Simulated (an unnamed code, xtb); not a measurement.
One start relaxed at several levels (xtb for GFN2-xTB, else the unnamed code in def2-TZVPD; correlated levels with the program's default frozen cores; the unnamed code runs restricted): [BH4]−, start shape: trigonal monopyramidal.

```xyz
5

B     -0.0694    -0.1471    -0.1549
H      0.2777     0.5886     0.6195
H     -0.1287     0.6791    -0.9133
H     -0.9634    -0.3927     0.4791
H      0.8839    -0.7279    -0.0304
```
Charge -1, spin multiplicity 1.

Bonds are judged by distance (1.2 times the sum of covalent radii, 1.32 for bridging hydrogen, 1.5 where pieces are held stiffly; atoms across a flat four-ring of two O, N, S or halogen bridges, and doubly bridged s-block atoms, are not joined).

```
level      first stationary point  lowering from it (kcal/mol)          final structure  point group  B–H bonds (Å)  lowest mode (cm⁻¹)  rough cost (core-s, shared machine)
---------  ----------------------  ---------------------------  -----------------------  -----------  -------------  ------------------  -----------------------------------
GFN2-xTB                  minimum                          0.0  same bonds, tetrahedral           Td          1.229                1169                                    -
HF                        minimum                          0.0  same bonds, tetrahedral           Td          1.243                1177                                    4
CAM-B3LYP                 minimum                          0.0  same bonds, tetrahedral           Td          1.235                1094                                   10
MP2                       minimum                          0.0  same bonds, tetrahedral           Td          1.236                1096                                   20
CCSD(T)                   minimum                          0.0  same bonds, tetrahedral           Td          1.241                1084                                   90
```
